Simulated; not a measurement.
Consider the ligand exchange at a B–O bond: `OB(O)CF` + HCl → `OB(Cl)CF` + H₂O.

Gas-phase electronic energies from the program, PBE0-D4/def2-TZVP geometries. CBS: MP2 limit from def2 TZ/QZ plus the TZ coupled-cluster correction, frozen cores. This one scheme is used for every species. Functionals use def2-TZVPP. B3LYP here is the variant with VWN-RPA as its local correlation; programs differ in this. One conformer a species, not always the lowest.

CCSD(T)/CBS gives +35.6 kJ/mol.

**Question.** Another level gave +32.8 kJ/mol. Which?
A. B3LYP/def2-TZVPP
B. SCS-MP2/def2-TZVPP
C. HF/def2-TZVPP
D. revPBE/def2-TZVPP

**Answer.** D. revPBE 32.8, SCS-MP2/def2-TZVPP 38.4, B3LYP 43.1, HF/def2-TZVPP 50.0 kJ/mol.

Largest T1 diagnostic among the species: 0.012.

From BLYP to BHLYP (50 % exact exchange), in def2-TZVPP and without D4, ΔE moves by +4.0 kJ/mol. At CCSD(T), def2-SVP lies +15.3 kJ/mol from the extrapolated value and def2-TZVPP +3.9 kJ/mol.

CCSD(T)/CBS has its own doubt, a few kJ/mol and more with outer-core shells, so smaller differences from it don't rank the levels.

Wall times of runs on species here (2 to 9 atoms): PBE0-D4/def2-TZVPP single point (4 runs), 0.2 to 3.3 s each; PBE0-D4/def2-TZVP vibrational analysis (4 runs), 0.8 s to 2.3 min each. They ran on 2 threads of Arm Neoverse V1 or Arm Neoverse V2 (where recorded). Some hosts were shared, and the program was a development build.
